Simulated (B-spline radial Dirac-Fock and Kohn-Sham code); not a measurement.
Compton profile of No⁹⁺

System: No⁹⁺, [Rn] 5f7.

The computed values come from a radial finite-basis atomic code: the impulse approximation on configuration-average Dirac-Fock orbitals. pz is in atomic units of momentum; subshell profiles are per electron, for a selection of subshells; open shells are spread over both j values by their weights.

```
 pz   J total   J 3s1/2   J 3p1/2   J 4p3/2   J 6p3/2
  1     7.022    0.0493    0.0289    0.0681     0.232
1.2     6.675    0.0490    0.0289    0.0681     0.194
1.4     6.315    0.0487    0.0289    0.0679     0.153
1.6     5.970    0.0483    0.0289    0.0677     0.113
1.8     5.659    0.0479    0.0288    0.0675    0.0802
  2     5.387    0.0475    0.0288    0.0671    0.0554
2.5     4.842    0.0462    0.0288    0.0657    0.0268
  3     4.365    0.0447    0.0288    0.0635    0.0231
  4     3.397    0.0411    0.0286    0.0564    0.0181
  5     2.626    0.0368    0.0283    0.0463   0.00776
  7     1.859    0.0277    0.0271    0.0247   0.00265
 10     1.239    0.0156    0.0234   0.00756   0.00146
 15    0.6330   0.00547    0.0144   0.00520  0.000297
 20    0.3671   0.00380   0.00671   0.00293  0.000220
 30    0.1517   0.00299   0.00133  0.000434  2.86e-05
 40   0.07475   0.00119   0.00101  0.000363  2.07e-05
 60   0.02512  0.000144  0.000676  0.000157  9.45e-06
100  0.006322  9.78e-05  0.000134  1.48e-05    < 1e-6
```

Question: What is the peak value J(0), and which subshell contributes most to it?

Answer: J(0) = 7.853. The 6p3/2 subshell gives the largest part, 15 %.

Mean momentum ⟨p⟩ by subshell (a.u.): 1s1/2 138, 2s1/2 48.9, 2p1/2 62.8, 2p3/2 46.7, 3s1/2 23.7, 3p1/2 28.1, 3p3/2 23.3, 3d3/2 28.0, 3d5/2 26.7, 4s1/2 12.8, 4p1/2 14.4, 4p3/2 12.4, 4d3/2 14.1, 4d5/2 13.5, 4f5/2 15.0, 4f7/2 14.8, 5s1/2 6.71, 5p1/2 7.26, 5p3/2 6.35, 5d3/2 6.61, 5d5/2 6.37, 5f5/2 5.96, 5f7/2 5.85, 6s1/2 3.27, 6p1/2 3.44, 6p3/2 3.00.
